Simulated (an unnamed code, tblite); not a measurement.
Forces on (HMg-mu-OMe)2 (C2H8Mg2O2) at its r2SCAN-D4/def2-SVP geometry. The state is a singlet with charge 0.

The xTB rows come from tblite. Another isomer (singlet) lies 1.75 eV lower at PBE0-D4/def2-TZVP; other spin states weren't run for this one.

GFN1-xTB (tblite), largest force 1.04 eV/Å:

```xyz
14
positions Å, forces eV/Å
C    -0.724   -1.829    1.868   -0.005   -0.113    0.103
C     0.742    1.820   -1.869    0.060    0.073   -0.121
Mg   -0.550   -0.855   -1.047   -0.263   -0.386   -0.464
Mg    0.535    0.860    1.045    0.231    0.401    0.466
O    -0.350   -0.877    0.897   -0.052   -0.157    0.147
O     0.354    0.872   -0.900    0.070    0.151   -0.146
H    -1.216   -1.850   -2.265    0.396    0.607    0.739
H     1.145    1.884    2.270   -0.378   -0.618   -0.742
H    -1.600   -2.416    1.539    0.015    0.025   -0.013
H    -0.992   -1.344    2.825    0.009    0.011   -0.032
H     0.097   -2.541    2.074   -0.035    0.049   -0.024
H     1.672    1.514   -2.385   -0.050    0.000    0.039
H     0.926    2.810   -1.413   -0.009   -0.022    0.014
H    -0.039    1.952   -2.640    0.009   -0.019    0.035
```

GFN2-xTB (tblite), largest force 0.97 eV/Å:

```
C -0.037 0.030 -0.011
C -0.030 0.017 0.031
Mg -0.012 0.000 0.013
Mg -0.013 0.006 -0.017
O -0.011 -0.087 0.073
O 0.050 0.076 -0.069
H 0.369 0.567 0.691
H -0.354 -0.578 -0.695
H 0.170 0.155 -0.029
H 0.082 -0.002 -0.217
H -0.091 0.175 -0.101
H -0.168 -0.028 0.143
H -0.050 -0.228 0.006
H 0.095 -0.102 0.182
```

PBE-D4/def2-TZVP (unnamed code), largest force 0.32 eV/Å:

```
C -0.095 -0.215 0.224
C 0.084 0.224 -0.219
Mg -0.031 -0.058 -0.066
Mg 0.037 0.052 0.063
O 0.039 0.087 -0.091
O -0.033 -0.091 0.089
H -0.017 -0.021 -0.026
H 0.011 0.025 0.026
H 0.033 0.021 0.011
H 0.011 -0.017 -0.036
H -0.028 0.031 -0.013
H -0.035 0.006 0.024
H -0.005 -0.036 -0.016
H 0.028 -0.007 0.030
```

Wall-clock times with 14 atoms in the input: PBE-D4/def2-TZVP single point in the unnamed code, 1.9 s on 4 threads, on Intel Xeon 6975P-C. The times give a sense of scale. The hosts were shared with other jobs. The unnamed code was a development build.
